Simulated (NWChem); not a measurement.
C₅H₅In, singlet; SMILES of its parts [In+].c1cc[cH-]c1

```xyz
11

In     0.0000     0.0000     0.9850
C     -1.2070     0.0000    -1.3743
C     -0.3730    -1.1479    -1.3743
C      0.9765    -0.7095    -1.3743
C      0.9765     0.7095    -1.3743
C     -0.3730     1.1479    -1.3743
H     -2.2968     0.0000    -1.4077
H     -0.7097    -2.1843    -1.4077
H      1.8581    -1.3500    -1.4077
H      1.8581     1.3500    -1.4077
H     -0.7097     2.1843    -1.4077
```
Atoms are numbered in this order, from 1.

Program: NWChem. Low-valent species are run as closed-shell singlets; no triplet was tried in these runs. The geometry was optimised at PBE0/def2-SVP. Not confirmed as a minimum by frequencies. def2 effective core potentials on In; no spin-orbit coupling. Level M06-L/def2-SVP: energy and gradient on several grids; changes count from the extra-fine grid, which is no exact limit either.

```
grid     size of the energy change (μHa)  largest change of a gradient component (μHa/bohr)  time, medium = 1 (rough)
-------  -------------------------------  -------------------------------------------------  ------------------------
xcoarse                            40000                                              10000                   about 1
coarse                               400                                               2000                   about 1
medium                                40                                                300                   about 1
fine                                  40                                                300                   about 1
xfine                               < 10                                               < 30                         2
```
